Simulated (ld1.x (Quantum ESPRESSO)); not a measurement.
Building the RRKJ potential for fluorine (LDA (PZ), scalar-relativistic).

Input for ld1.x (Quantum ESPRESSO) 7.5:

```
&input
   title='F', zed=9., rel=1, dft='PZ', iswitch=3,
   config='[He] 2s2 2p5 3d-2',
   nld=3, rlderiv=1.80, eminld=-4.0, emaxld=5.0, deld=0.02
 /
 &inputp
   pseudotype=2, tm=.false., rho0=0.005, lloc=2,
   nlcc=.true., new_core_ps=.true.,
   file_pseudopw='F.UPF', file_wfcaegen='ae.wfc', file_wfcncgen='nc.wfc', file_beta='beta', file_chi='chi'
 /
3
2S  1  0   2.00   0.00  0.50  0.50  0.0
2P  2  1   5.00   0.00  1.65  1.65  0.0
3D  3  2  -2.00   0.30  1.30  1.30  0.0
 &test
   configts(1)='2s2 2p5'
 /
```

Command:

```bash
ld1.x < F.in > F.out
```

Output (shortened: banner, matrices, multipoles, cross overlaps and the repeated all-electron block are left out):

```
[... start of the log left out ...]
     Etot =    -198.373517 Ry,     -99.186759 Ha,   -2699.009202 eV

     Ekin =     197.868509 Ry,      98.934254 Ha,    2692.138208 eV
     Encl =    -476.124195 Ry,    -238.062097 Ha,   -6477.999679 eV
     Eh   =      99.134699 Ry,      49.567349 Ha,    1348.796291 eV
     Exc  =     -19.252531 Ry,      -9.626265 Ha,    -261.944023 eV

     normalization and overlap integrals

     s(1S/1S) =  1.000000  <r> =   0.1772  <r2> =    0.0424  r(max) =   0.1154
     s(2S/2S) =  1.000000  <r> =   1.0100  <r2> =    1.2458  r(max) =   0.7713
     s(2P/2P) =  1.000000  <r> =   1.1046  <r2> =    1.6359  r(max) =   0.7066

     ------------------------ End of All-electron run ------------------------

     --------------------- Generating NC pseudopotential ---------------------

      Generating local pot.: lloc=2, matching radius rcloc =   1.3000

      Computing core charge for nlcc:

       r > 0.28 : true rho core
      Core charge pseudized with two Bessel functions
      Integrated core pseudo-charge :   1.45
     Message from routine compute phi:
     negative determinant

      ld=   2.366683 f2ae  9.934074 faenor  0.090714
           0        1106        1105   99.760810183379817

 %%%%%%%%%%%%%%%%%%%%%%%%%%%%%%%%%%%%%%%%%%%%%%%%%%%%%%%%%%%%%%%%%%%%%%%%%%%%%%
     Error in routine compute_chi (1):
     n is too large
 %%%%%%%%%%%%%%%%%%%%%%%%%%%%%%%%%%%%%%%%%%%%%%%%%%%%%%%%%%%%%%%%%%%%%%%%%%%%%%

     stopping ...
```

The run stopped because the Bessel-function wave could not be built (negative determinant in compute_phi), and the routine for χ then failed on it.

The run took about 0.64 s on one core of a shared server CPU.
